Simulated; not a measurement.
The numbers below are computed, except where a source is named.
The helium ion He+, 1 electrons, occupied as 1s1 (the NIST ground configuration).

Code: a radial shooting solver on a logarithmic mesh with Libxc functionals. Model: scalar-relativistic Kohn-Sham, BLYP, spin-polarised, spherical densities, finite nucleus; open shells are filled with parallel spins first; Gaussian nuclear charge, rms radius 1.6755 fm.

Energy parts (hartree):
| part | energy |
|---|---|
| total | -1.99524 |
| kinetic | 1.99546 |
| electron-nucleus | -3.99491 |
| Hartree | 0.62011 |
| exchange-correlation | -0.61590 |

Orbitals (lengths in bohr, moments of r in powers of bohr; <r^-3> diverges for s and p1/2; r(max) is where P^2 peaks):
orbital  occ.  eigenvalue (hartree)  <r^-3>  <1/r>  r(max)
1s up       1              -1.53963       -  1.997  0.4950

The highest occupied level is 1s up at -41.896 eV. Summed over all electrons, <r^2> = 0.7756 bohr^2, which gives a Langevin (diamagnetic) susceptibility term of -0.614 x 10^-6 cm^3/mol. For comparison, the ionisation energy in NIST's Atomic Spectra Database is 54.418 eV (theoretical). In exact Kohn-Sham theory the highest level is minus the ionisation energy, but local and semilocal functionals leave it too shallow, through self-interaction and a potential that decays too fast; potentials with the right tail come closer. The density falls to 0.001 e/bohr^3 at r = 1.99 bohr. Spin moment in Bohr magnetons: 1. The spin density at the nucleus is 2.620 e/bohr^3 (1s 2.620).

Timing: the run behind this needed 0.07 s (wall time) on one thread (processor not recorded).
